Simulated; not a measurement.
Values are calculated unless marked as measured or tabulated.
How relativity changes the ionisation of the fermium ion Fm+ ([Rn] 5f12 7s1) to Fm2+ ([Rn] 5f12). Spin-unpolarised spherical Kohn-Sham, BLYP, point nucleus unless stated (finite: rms radius 5.8852 fm), a radial shooting solver on a logarithmic mesh with Libxc functionals. A level marked "c x" has the speed of light scaled by that factor and shares open shells by 2j + 1; other Dirac levels either fill j = l - 1/2 first or share by 2j + 1.

[
 {"level": "non-rel.", "E(Fm+) (hartree)": "-31288.4610", "E(Fm2+) (hartree)": "-31288.0760", "IE (eV)": "10.478", "HOMO": "7s", "<r> HOMO (bohr)": "4.142"},
 {"level": "scalar-rel.", "E(Fm+) (hartree)": "-34734.8198", "E(Fm2+) (hartree)": "-34734.3501", "IE (eV)": "12.780", "HOMO": "7s", "<r> HOMO (bohr)": "3.483"},
 {"level": "scalar-rel., finite nucleus", "E(Fm+) (hartree)": "-34693.8690", "E(Fm2+) (hartree)": "-34693.4005", "IE (eV)": "12.749", "HOMO": "7s", "<r> HOMO (bohr)": "3.490"},
 {"level": "Dirac, 2j+1 shares", "E(Fm+) (hartree)": "-34924.4246", "E(Fm2+) (hartree)": "-34923.9545", "IE (eV)": "12.792", "HOMO": "7s1/2", "<r> HOMO (bohr)": "3.487"},
 {"level": "Dirac, low j first", "E(Fm+) (hartree)": "-34924.4862", "E(Fm2+) (hartree)": "-34924.0164", "IE (eV)": "12.785", "HOMO": "7s1/2", "<r> HOMO (bohr)": "3.488"},
 {"level": "Dirac, 2j+1 shares, finite nucleus", "E(Fm+) (hartree)": "-34882.3548", "E(Fm2+) (hartree)": "-34881.8858", "IE (eV)": "12.761", "HOMO": "7s1/2", "<r> HOMO (bohr)": "3.494"},
 {"level": "Dirac, c x 1.25", "E(Fm+) (hartree)": "-33321.1414", "E(Fm2+) (hartree)": "-33320.7129", "IE (eV)": "11.659", "HOMO": "7s1/2", "<r> HOMO (bohr)": "3.769"},
 {"level": "Dirac, c x 3", "E(Fm+) (hartree)": "-31591.2836", "E(Fm2+) (hartree)": "-31590.8927", "IE (eV)": "10.638", "HOMO": "7s1/2", "<r> HOMO (bohr)": "4.085"},
 {"level": "Dirac, c x 5", "E(Fm+) (hartree)": "-31395.5552", "E(Fm2+) (hartree)": "-31395.1681", "IE (eV)": "10.534", "HOMO": "7s1/2", "<r> HOMO (bohr)": "4.122"}
]

NIST Atomic Spectra Database: 12.4 eV (semi-empirical). The relativistic part of the total energy of Fm+ is -3594 hartree (Dirac, 2j+1 shares, finite nucleus), 11 % of the non-relativistic value. Spin polarisation and multiplet splitting of open shells are left out at every level.

Beside tabulated values, note that relativity, absent from the non-relativistic runs, is large for the heavy elements, and spin-unpolarised runs miss the spin-polarisation part of the exchange energy of open shells, and scalar-relativistic runs lack spin-orbit coupling.

Timing: 18 timed runs behind this needed 0.14 to 0.21 s of wall time each (median 0.2 s), on one thread (processor not recorded).
